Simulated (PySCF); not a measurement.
## Vertical ionisation energy: calculation against experiment

Computed at ωB97X-D3(BJ)/ma-def2-TZVP // PBE0-D3(BJ)/def2-SVP with PySCF (density fitting, grid level 2). The prefix ma- adds one diffuse s and one diffuse p function on all atoms but H.

```jsonl
{"molecule": "C=P(C)(C)C (C4H11P)", "computed / eV": "6.82", "measured / eV": "6.81", "difference": "0.01"}
{"molecule": "1,2-dimethylhydrazine, CNNC (C2H8N2)", "computed / eV": "8.87", "measured / eV": "9.01", "difference": "-0.14"}
{"molecule": "CN1CC1 (C3H7N)", "computed / eV": "9.13", "measured / eV": "9.23", "difference": "-0.10"}
{"molecule": "1,3-dioxolane, C1COCO1 (C3H6O2)", "computed / eV": "10.08", "measured / eV": "10.10", "difference": "-0.02"}
{"molecule": "butyronitrile, CCCC#N (C4H7N)", "computed / eV": "11.84", "measured / eV": "11.74", "difference": "0.10"}
{"molecule": "1,1,1-trichlorotrifluoroethane, FC(F)(F)C(Cl)(Cl)Cl (C2Cl3F3)", "computed / eV": "11.89", "measured / eV": "11.80", "difference": "0.09"}
{"molecule": "nitrogen trifluoride, FN(F)F (F3N)", "computed / eV": "13.43", "measured / eV": "13.74", "difference": "-0.31"}
{"molecule": "F (HF)", "computed / eV": "16.26", "measured / eV": "16.12", "difference": "0.14"}
```

Measured values: NIST Chemistry WebBook, evaluated or the median of agreeing entries (photoelectron band maxima). Mean signed difference -0.03 eV, mean absolute 0.11 eV, over these rows.

What do calculation and experiment give for `OCC(F)(F)C(F)(F)F` (C3H3F5O)?

Computed 11.60 eV, measured 11.68 eV.

Run times: 9 timed runs behind this (inputs of 2 to 16 atoms) needed 4.9 s to 23 min of wall time each (median 11 min), on one thread of various AMD EPYC, Arm Neoverse and Intel Xeon processors. The hosts were shared, so the times are rough.
